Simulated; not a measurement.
```yaml
crystal:
  periodic: [false, false, false]
  atoms:
    - {symbol: B, position_ang: [1.802850, 0.755587, -0.090172]}
    - {symbol: B, position_ang: [-1.486977, -0.806943, -0.143716]}
    - {symbol: O, position_ang: [-0.100793, -0.623893, -0.509627]}
    - {symbol: O, position_ang: [-2.077644, -1.890546, -0.832978]}
    - {symbol: O, position_ang: [-2.149117, -0.197666, 0.792399]}
    - {symbol: O, position_ang: [0.433528, 0.474067, 0.304521]}
    - {symbol: O, position_ang: [2.444690, 1.728670, 0.539755]}
    - {symbol: H, position_ang: [-1.444087, 0.515755, 1.188732]}
    - {symbol: H, position_ang: [2.330714, 0.185698, -1.013445]}
    - {symbol: H, position_ang: [1.787107, 2.078417, 1.301112]}
    - {symbol: H, position_ang: [-1.565824, -2.244453, -1.479328]}
basis:
  gaussian: {orbitals: x2c-TZVPPall}
hamiltonian: {xc: {name: B97M-V}}
scf: {omitted_lower_state_checks: [starts]}
```

```sh
$ dft run in.yaml --threads 4 --pin off --events-out ev --progress --plain --max-ram 4787MiB
```

Shortened log:

```
Functional definition: B97M-V
1331 factors; their error is unknown
mean field evaluation 1: about -11653.6411 eV, gradient 8.8e1 eV
mean field evaluation 2: about -11628.2767 eV, gradient 1.4e2 eV
mean field evaluation 4: about -11666.0435 eV, gradient 1.0e1 eV
mean field evaluation 8: about -11666.2204 eV, gradient 3.1e-1 eV
mean field evaluation 16: about -11666.2024 eV, gradient 8.8e-4 eV
mean field -11666.20243095 eV, -428.7250317013 hartree, gradient 2.5e-5 eV, S^2 0.000000; 0 other end points of the search recorded, 0 dependent functions left out
reference -11666.20250105 eV, -428.7250342774 hartree; 27, 27 occupied and 246, 246 virtual orbitals, 1331 factors
Total energy: -11666.20250105 eV, -428.7250342774 hartree
Relativity: scalar
Checks for a lower state left out: starts
```

Run time 10 s (4 threads of Arm Neoverse V2 on a shared host).

DK, ANO-RCC and x2c sets are all-electron and run with scalar relativity unless a key says otherwise.
